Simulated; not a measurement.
`[CH3][SnH]([OH])[F]` and `[CH3][SnH]([OH])[OH]` differ in one atom or group.

PBE0-D4/def2-TZVP geometries, multiplicity 1. Each molecule was computed in one conformer, which needn't be the lowest.

Elements past krypton have def2 core potentials.

| property | `[CH3][SnH]([OH])[F]` |
| --- | --- |
| size of the dipole moment (PBE/def2-TZVPP) / D | 2.82 |
| size of the dipole moment (ωB97M-V/def2-TZVPP) / D | 2.94 |
| HOMO–LUMO gap (ωB97M-V/def2-TZVPP) / eV | 12.09 |
| LUMO energy (ωB97M-V/def2-TZVPP) / eV | 1.30 |
| LUMO energy (PBE0/def2-TZVPP) / eV | -0.41 |
| HOMO–LUMO gap (B3LYP/def2-TZVPP) / eV | 7.47 |

**Question.** What does the change do to each property? (An estimate is asked.)

**Answer.** The program gave:
```
                                          property  `[CH3][SnH]([OH])[OH]`  shift
    size of the dipole moment (PBE/def2-TZVPP) / D                    1.10  -1.72
size of the dipole moment (ωB97M-V/def2-TZVPP) / D                    1.17  -1.77
           HOMO–LUMO gap (ωB97M-V/def2-TZVPP) / eV                   12.05  -0.04
             LUMO energy (ωB97M-V/def2-TZVPP) / eV                    1.49   0.19
                LUMO energy (PBE0/def2-TZVPP) / eV                   -0.16   0.25
             HOMO–LUMO gap (B3LYP/def2-TZVPP) / eV                    7.44  -0.03
```

The zero-point energy changes by 29.8 kJ/mol with +3 modes. Dipoles are sizes alone; their direction can turn.

B3LYP here is the variant with VWN-RPA as its local correlation; programs differ in this.

Positive LUMOs are unbound, so they and the gaps depend on the basis.

Wall times of runs on species here (9 to 10 atoms): PBE0-D4/def2-TZVPP single point (2 runs), 1.6 to 2.2 s each; B97M-V/def2-TZVPP single point (2 runs), 4.2 to 7.5 s each; wB97M-V/def2-TZVPP single point (2 runs), 6 to 8.5 s each; PBE0-D4/def2-TZVP relaxation (2 runs), 24 to 83 s each; PBE0-D4/def2-TZVP vibrational analysis (2 runs), 81 s to 1.7 min each. They ran on 4 threads (processor not recorded). The program was a development build.
